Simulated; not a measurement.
Program: an electronic-structure code. Geometries: PBE0-D4/def2-TZVP. ΔE: electronic, gas phase. CCSD(T)/CBS adds triple-zeta CCSD(T) − MP2 to the extrapolated MP2 energy (def2 sets, frozen cores). This one scheme is used for every species. One conformer a species, not always the lowest.

`[AlH2][CH2][SiH2]CCl` + H–F → `F[SiH2][CH2][AlH2]` + `CCl`  (ligand exchange at the Si–C bond)

`[AlH2][CH2][SiH2]CCl`:

```xyz
13

Al   -2.278    0.561   -1.192
C    -0.514    0.807   -0.402
Si    0.339   -0.759    0.113
C     1.971   -0.432    1.005
Cl    1.681    0.568    2.457
H    -2.426    0.417   -2.766
H    -3.559    0.498   -0.258
H     0.137    1.328   -1.114
H    -0.609    1.426    0.498
H    -0.520   -1.561    1.027
H     0.657   -1.601   -1.078
H     2.678    0.108    0.374
H     2.443   -1.358    1.336
```

H–F:

Cartesian coordinates in Å:
```
F 0.244 -0.258 0.292
H -0.244 0.258 -0.292
```

`F[SiH2][CH2][AlH2]`:

Z-matrix (Å, degrees):
```
Si
C 1 1.841
F 1 1.604 2 111.3
H 1 1.486 2 111.1 3 118.9
H 1 1.486 2 111.1 3 -118.9
Al 2 1.954 1 116.7 3 -179.8
H 2 1.097 1 107.8 3 -58.3
H 2 1.097 1 107.7 3 58.7
H 6 1.586 2 119.7 1 -89.6
H 6 1.586 2 119.7 1 91.3
```

`CCl`:

Cartesian coordinates in Å:
```
C 0.068 0.105 -0.075
Cl -0.757 -1.174 0.834
H -0.070 1.048 0.449
H -0.367 0.160 -1.070
H 1.126 -0.139 -0.138
```

```
               species  CCSD(T)/CBS(def2) energy (Eh)
`[AlH2][CH2][SiH2]CCl`                    -1071.79074
                   H–F                     -100.39570
  `F[SiH2][CH2][AlH2]`                     -672.60811
                 `CCl`                     -499.63220
```

(1) Work out ΔE.

Largest T1 diagnostic among the species: 0.011.

Results:

(1) ΔE = (-672.60811) + (-499.63220) − (-1071.79074) − (-100.39570) = -0.05387 Eh = -141.4 kJ/mol.

Leaving LDA and LC-ωPBE aside and taking each functional with its dispersion term where it has one, the values, not all of them listed here, spread over 26.2 kJ/mol, from B2PLYP to revPBE-D4. LDA lies +8.6 kJ/mol from PBE without D4. The D4 term adds +12.4 kJ/mol with B3LYP and +7.0 kJ/mol with PBE0; it sums over pairs of atoms, weighted by their polarisabilities, and B3LYP, whose exchange is more repulsive, gets the larger term. From BLYP to BHLYP (50 % exact exchange), in def2-TZVPP and without D4, ΔE moves by −4.7 kJ/mol.

B3LYP here is the variant with VWN-RPA as its local correlation; programs differ in this.

Wall-clock times of runs on species here (2 to 13 atoms): revPBE-D4/def2-TZVPP single point (4 runs), 0.15 to 7 s each; PBE-D4/def2-TZVPP single point (4 runs), 0.2 to 9.6 s each; PBE0-D4/def2-TZVPP single point (4 runs), 0.15 to 12 s each; PBE0-D4/def2-TZVP relaxation (4 runs), 0.76 s to 2.6 min each; CCSD(T)/def2-TZVPP single point (4 runs), 0.25 s to 9.6 min each; PBE0-D4/def2-TZVP vibrational analysis (4 runs), 1.2 s to 8.9 min each. They ran on 2 to 4 threads of AMD EPYC 7571 or Arm Neoverse V1 (where recorded). Some hosts were shared, and the program was a development build.
